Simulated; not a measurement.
Z-matrix (Å, degrees):
```
C
Si 1 1.862
H 1 1.094 2 110.1
H 1 1.091 2 110.1 3 119.8
H 1 1.092 2 110.6 3 -119.9
S 2 2.152 1 112.6 3 177.0
H 2 1.484 1 111.5 3 -59.1
H 2 1.487 1 110.7 3 62.2
B 6 1.826 2 100.7 1 67.3
O 9 1.361 6 120.5 2 -1.8
O 9 1.364 6 120.8 2 178.3
H 10 0.962 9 111.9 6 178.8
H 11 0.959 9 114.0 6 -0.7
```

The species carries charge 0 and has multiplicity 1.

Question: List the PBE0/def2-TZVPP orbital energies in eV. (Best estimate.)

Answer: Computed: Occupied: -2421.86, -1802.78, -523.27, -523.22, -277.75, -217.27, -186.32, -161.07, -161.01, -160.95, -145.06, -99.75, -99.70, -99.68, -29.48, -28.57, -20.39, -19.49, -16.23, -15.52, -14.29, -12.29, -11.75, -11.58, -11.43, -10.89, -9.98, -9.65, -9.42, -9.14, -8.67, -7.39. Lowest empty: 0.42, 0.67, 1.02, 1.30, 1.70, 1.90, 2.18, 2.55.
